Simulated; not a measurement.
The gradient vanishes at this geometry of B7 (point group C2v).

```xyz
7

B      0.0000     0.0000    -0.5645
B      1.5178    -0.0588     0.1776
B      0.7118     1.3417     0.1778
B     -0.8305     1.4435    -0.0732
B     -1.5178     0.0588     0.1776
B     -0.7118    -1.3417     0.1778
B      0.8305    -1.4435    -0.0732
```
Charge 0, spin multiplicity 2.

Question: Is this stationary point a minimum or a saddle point for PBE0-D3(BJ)/def2-TZVP, unrestricted? Give the evidence from the Hessian.

Answer: Minimum. Harmonic wavenumbers (cm⁻¹): 273, 360, 406, 468, 623, 623, 640, 789, 828, 944, 1050, 1084, 1153, 1228, 1258. The finite-difference Hessian keeps the D3 coordination weights fixed. At this point <S²> = 0.78. The multiplicity was held at 2; other spin states were not compared, and one may lie lower.
